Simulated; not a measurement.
Basis sets compared for Ag(CO)(OMe) (C2H3AgO2). Total charge 0; singlet. Geometry B3LYP-D4/def2-SVP. The program on 4 threads of Arm Neoverse V2 on a shared host; times are rough, and most runs start from earlier orbitals.

```xyz
8

Ag    0.537    0.836   -0.837
C     1.950    2.104   -1.398
O     2.782    2.821   -1.674
O    -0.905   -0.408   -0.355
C    -1.046   -1.160    0.805
H    -0.226   -1.895    0.965
H    -1.986   -1.750    0.761
H    -1.106   -0.548    1.733
```

In the def2 sets Ag takes a core potential; there is no spin–orbit coupling.

Binding counts from free atoms (Ag doublet, C triplet, O triplet, H doublet) in the same basis, without a counterpoise term.

| level | functions | energy (Eh) | HOMO (eV) | LUMO (eV) | binding per atom (eV) | wall time |
| --- | --- | --- | --- | --- | --- | --- |
| PBE-D4/def2-SVP | 102 | -374.9990 | -4.98 | -3.09 | 4.17 | 0.8 s |
| PBE-D4/def2-TZVP | 182 | -375.3067 | -5.15 | -3.17 | 4.13 | 1.5 s |
| r2SCAN-D4/def2-TZVP | 182 | -375.4736 | -5.31 | -3.04 | 3.99 | 2.9 s |
| PBE0-D4/def2-SVP | 102 | -374.9688 | -6.08 | -2.32 | 3.97 | 1 s |
| PBE0-D4/def2-TZVP (with forces) | 182 | -375.2741 | -6.25 | -2.33 | 3.93 | 2.7 s |

(1) Estimate the rows for PBE-D4/def2-TZVPD, r2SCAN-D4/def2-TZVPD, PBE0-D4/def2-TZVPD.

Results:

(1) 
```json
{"level": "PBE-D4/def2-TZVPD", "functions": "221", "energy (Eh)": "-375.3091", "HOMO (eV)": "-5.20", "LUMO (eV)": "-3.20", "binding per atom (eV)": "4.13", "wall time": "2.2 s"}
{"level": "r2SCAN-D4/def2-TZVPD", "functions": "221", "energy (Eh)": "-375.4756", "HOMO (eV)": "-5.35", "LUMO (eV)": "-3.06", "binding per atom (eV)": "4.00", "wall time": "4.3 s"}
{"level": "PBE0-D4/def2-TZVPD", "functions": "221", "energy (Eh)": "-375.2762", "HOMO (eV)": "-6.30", "LUMO (eV)": "-2.36", "binding per atom (eV)": "3.94", "wall time": "2.8 s"}
```
